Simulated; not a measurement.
One start relaxed at several levels (unnamed code in def2-TZVP with def2 ECPs; the program runs unrestricted): [HfBr3]+, multiplicity 3.

```xyz
4

Hf    -0.3648     0.2681     0.6256
Br    -1.6039    -1.5285    -0.5540
Br     0.1067     1.9897    -1.1704
Br     1.8620    -0.7294     1.0988
```
Charge +1, spin multiplicity 3.

Bonds are judged by distance (1.2 times the sum of covalent radii, 1.32 for bridging hydrogen, 1.5 where pieces are held stiffly; atoms across a flat four-ring of two O, N, S or halogen bridges, and doubly bridged s-block atoms, are not joined).

The multiplicity alone is fixed; the levels may sit in different spatial states.

```csv
level,first stationary point,lowering from it (kcal/mol),final structure,point group,Br–Hf bonds (Å),lowest mode (cm⁻¹),"rough cost (core-s, shared machine)"
PBE,minimum,0.0,"same bonds, trigonal planar",D3h,2.510 to 2.511,23,600
r2SCAN,minimum,0.0,"same bonds, trigonal planar",D3h,2.506,21,1000
B3LYP (VWN5),minimum,0.0,"same bonds, trigonal planar",D3h,2.519,24,900
PBE0,very flat minimum (lowest mode 14 cm⁻¹; its symmetry is not resolved),0.0,"same bonds, trigonal planar",D3h,2.498,14,1000
```

Spin–orbit coupling is left out, which matters for heavy atoms.
PBE: At this level the state lies 63.8 kcal/mol above the end found at multiplicity 1.
PBE: At the end point <S²> = 2.00.
r2SCAN: At this level the state lies 64.9 kcal/mol above the end found at multiplicity 1.
r2SCAN, B3LYP (VWN5), PBE0: At the end point <S²> = 2.01.
B3LYP (VWN5): At this level the state lies 65.0 kcal/mol above the end found at multiplicity 1.
PBE0: At this level the state lies 70.0 kcal/mol above the end found at multiplicity 1.
